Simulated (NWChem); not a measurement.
System: C₅H₄O; SMILES C#CC1=CCO1

```xyz
10

C     -0.0621     2.6724     0.0000
C      0.0137     1.4618     0.0000
C      0.1092     0.0494     0.0000
C      1.0669    -0.9029     0.0000
C     -0.0611    -1.8905     0.0000
O     -0.9935    -0.7782     0.0000
H     -0.1299     3.7452     0.0000
H      2.1520    -0.9351     0.0000
H     -0.1921    -2.5072    -0.9040
H     -0.1921    -2.5072     0.9040
```
Atoms are numbered in this order, from 1.

Geometry: optimised at PBE0/def2-SVP.

Q: Give the principal values of the shielding tensors (ppm) of C1, C2, C3, C4, C5 from LDA (Slater exchange, VWN5)/pcSseg-1, GIAO (NWChem), with their diamagnetic and paramagnetic parts as GIAO splits them.

A: 
```tsv
atom	σ11	σ22	σ33	isotropic	diamagnetic	paramagnetic
C1	20.1	39.9	208.3	89.4	260.2	-170.8
C2	-0.4	0.8	288.2	96.2	243.1	-146.9
C3	-46.2	38.7	83.9	25.5	257.9	-232.4
C4	-32.8	62.3	144.7	58.1	248.9	-190.8
C5	75.6	79.1	140.7	98.5	247.8	-149.3
```
